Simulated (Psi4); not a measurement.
# Nuclear repulsion and electron count by hand

System: CH$_{3}$S (SMILES [CH2]S), doublet, at a GFN2-xTB geometry. Level: HF/aug-cc-pVDZ in Psi4. Sums are taken with unrounded values, so a last digit can differ.

Coordinates (Å):

```
atom         x         y         z
----  --------  --------  --------
C1     0.08134   1.12204  -0.12551
S2    -0.07292  -0.56204   0.13310
H3     0.80181  -0.95782  -0.79481
H4    -0.53277   1.73924   0.49787
H5     0.40959   1.47897  -1.07958
```

Task: Work out the nuclear repulsion energy and the numbers of alpha and beta electrons.

Result: In atomic units each pair adds Z_i Z_j / r_ij, with r in bohr (1 bohr = 0.529177 Å).
| pair | r (Å) | r (bohr) | Z_i Z_j | term (Eh) |
|---|---|---|---|---|
| C1-S2 | 1.7108 | 3.2329 | 96 | 29.6946 |
| C1-H3 | 2.3006 | 4.3475 | 6 | 1.3801 |
| C1-H4 | 1.0708 | 2.0236 | 6 | 2.9651 |
| C1-H5 | 1.0702 | 2.0225 | 6 | 2.9667 |
| S2-H3 | 1.3352 | 2.5232 | 16 | 6.3412 |
| S2-H4 | 2.3750 | 4.4880 | 16 | 3.5650 |
| S2-H5 | 2.4226 | 4.5781 | 16 | 3.4949 |
| H3-H4 | 3.2751 | 6.1890 | 1 | 0.1616 |
| H3-H5 | 2.4845 | 4.6951 | 1 | 0.2130 |
| H4-H5 | 1.8558 | 3.5070 | 1 | 0.2851 |
The sum is 51.0672 Eh; Psi4 gives 51.0672 Eh. The atomic numbers add up to 25, so at charge +0 there are 25 electrons; multiplicity 2 means 1 unpaired, so 13 alpha and 12 beta.
